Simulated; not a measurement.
`C=C(Br)OC` + `[CH3][AlH][Cl]` → `[CH3][Al]([CH3])[Cl]` + `C=C(O)Br`  (formal exchange of groups at a C–O bond)

Gas-phase electronic energies from the program, PBE0-D4/def2-TZVP geometries. CBS: MP2 limit from def2 TZ/QZ plus the TZ coupled-cluster correction, frozen cores. Functionals use def2-TZVPP. For Br outer-core shells are correlated without core-valence functions, which leaves a few kJ/mol of doubt a bond. Scalar relativity is left out up to krypton. Each species was taken in one conformer, which may not be the lowest.

```tsv
level	ΔE (kcal/mol)	difference from CCSD(T)/CBS
r2SCAN-D4	-21.5	-0.4
PBE0-D4	-21.4	-0.3
ωB97M-V	-21.4	-0.3
B2PLYP	-20.5	0.6
PBE	-21.1	0.0
r2SCAN	-21.5	-0.4
PBE0	-21.6	-0.5
SCS-MP2/def2-TZVPP	-20.1	1.0
MP2/def2-QZVPP	-22.1	-1.0
HF/CBS(def2)	-18.2	2.9
CCSD(T)/CBS	-21.1	0
```

Largest T1 diagnostic among the species: 0.010.

In def2-TZVPP, CCSD(T) changes the Hartree–Fock value by −2.3 kcal/mol (the triples alone add +0.1 kcal/mol) and MP2 changes it by −3.6 kcal/mol.

CCSD(T)/CBS has its own doubt, a few kJ/mol and more with outer-core shells, so smaller differences from it don't rank the levels.

Wall times of runs on species here (7 to 10 atoms): PBE0-D4/def2-TZVPP single point (4 runs), 2.3 to 5 s each; CCSD(T)/def2-TZVPP single point (4 runs), 16 s to 3.4 min each. They ran on 2 to 4 threads of Arm Neoverse V2 (where recorded). Some hosts were shared, and the program was a development build.
